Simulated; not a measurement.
Consider the substitution at a C–F bond: `FC(F)(F)F` + `CCO` → `CCOC(F)(F)F` + H–F.

Calculated with an electronic-structure code (gas phase, PBE0-D4/def2-TZVP geometries, no zero-point term in ΔE). CCSD(T)/CBS is the MP2 limit (def2-TZVPP, def2-QZVPP) plus CCSD(T) − MP2 in def2-TZVPP, frozen cores. This one scheme is used for every species. Functionals use def2-TZVPP. B3LYP here is the variant with VWN-RPA as its local correlation; programs differ in this. HSE06 is defined as in plane-wave codes. One conformer a species, not always the lowest.

| level | ΔE (kJ/mol) | difference from CCSD(T)/CBS |
| --- | --- | --- |
| PBE-D4 | -18.0 | 10.0 |
| revPBE-D4 | -20.0 | 8.0 |
| BLYP-D4 | -20.3 | 7.7 |
| r2SCAN-D4 | -18.5 | 9.5 |
| B97M-V | -15.8 | 12.2 |
| PBE0-D4 | -19.4 | 8.6 |
| B3LYP-D4 | -20.9 | 7.1 |
| r2SCAN0-D4 | -19.8 | 8.2 |
| HSE06-D4 | -19.0 | 9.0 |
| BHLYP-D4 | -21.5 | 6.5 |
| CAM-B3LYP-D4 | -21.2 | 6.8 |
| ωB97X-V | -21.0 | 7.0 |
| ωB97M-V | -20.9 | 7.1 |
| B2PLYP | -19.1 | 8.9 |
| PBE-QIDH | -21.0 | 7.0 |
| PBE | -13.7 | 14.3 |
| revPBE | -9.5 | 18.5 |
| BLYP | -11.7 | 16.3 |
| r2SCAN | -17.0 | 11.0 |
| PBE0 | -15.5 | 12.5 |
| B3LYP | -14.4 | 13.6 |
| r2SCANh | -17.5 | 10.5 |
| r2SCAN0 | -18.1 | 9.9 |
| HSE06 | -15.3 | 12.7 |
| BHLYP | -16.5 | 11.5 |
| CAM-B3LYP | -17.2 | 10.8 |
| LC-ωPBE | -17.9 | 10.1 |
| RPA@PBE/def2-TZVPP | -22.9 | 5.1 |
| HF/def2-SVP | -10.2 | 17.8 |
| MP2/def2-SVP | -15.7 | 12.3 |
| CCSD/def2-SVP | -13.7 | 14.3 |
| HF/def2-TZVPP | -11.7 | 16.3 |
| MP2/def2-TZVPP | -26.9 | 1.1 |
| SCS-MP2/def2-TZVPP | -23.0 | 5.0 |
| CCSD/def2-TZVPP | -22.0 | 6.0 |
| CCSD(T)/def2-TZVPP | -23.8 | 4.2 |
| MP2/def2-QZVPP | -29.3 | -1.3 |
| SCS-MP2/def2-QZVPP | -25.3 | 2.7 |
| MP2/CBS(def2) | -31.2 | -3.2 |
| CCSD/CBS(def2) | -26.2 | 1.8 |
| CCSD(T)/CBS | -28.0 | 0 |

What do rigid-rotor, harmonic-oscillator terms from PBE0-D4/def2-TZVP frequencies (298.15 K, 1 bar) make of the CCSD(T)/CBS value? (Best estimate.)

The calculation gave: ΔZPE = -5.2 kJ/mol, ΔH = -29.8 kJ/mol, ΔS = -2 J/(mol·K), ΔG = -29.2 kJ/mol. Modes under 50 cm⁻¹ make the entropy rough.

Largest T1 diagnostic among the species: 0.011.

In def2-TZVPP, CCSD(T) changes the Hartree–Fock value by −12.1 kJ/mol (the triples alone add −1.8 kJ/mol) and MP2 changes it by −15.2 kJ/mol. The D4 term adds −6.6 kJ/mol with B3LYP and −3.9 kJ/mol with PBE0; it sums over pairs of atoms, weighted by their polarisabilities, and B3LYP, whose exchange is more repulsive, gets the larger term. At CCSD(T), def2-SVP lies +13.6 kJ/mol from the extrapolated value and def2-TZVPP +4.2 kJ/mol.

CCSD(T)/CBS has its own doubt, a few kJ/mol and more with outer-core shells, so smaller differences from it don't rank the levels.

Wall times of runs on species here (2 to 12 atoms): CCSD(T)/def2-QZVPP single point, 0.75 s on 2 threads; PBE-D4/def2-TZVPP single point (4 runs), 0.2 to 4.8 s each on 2 threads, plus one NVIDIA H100 GPU for one of the runs; CAM-B3LYP-D4/def2-TZVPP single point (4 runs), 0.2 to 7 s each on 2 threads, plus one NVIDIA H100 GPU for one of the runs; B97M-V/def2-TZVPP single point (4 runs), 0.45 to 5.5 s each on 2 threads, plus one NVIDIA H100 GPU for one of the runs; wB97M-V/def2-TZVPP single point (4 runs), 0.55 to 7 s each on 2 threads, plus one NVIDIA H100 GPU for one of the runs; PBE0-D4/def2-TZVP vibrational analysis (4 runs), 1.2 s to 1.7 min each on 2 threads, plus one NVIDIA H100 GPU for one of the runs. The processor wasn't recorded. Some GPUs were shared, so the times are rough. The program was a development build.
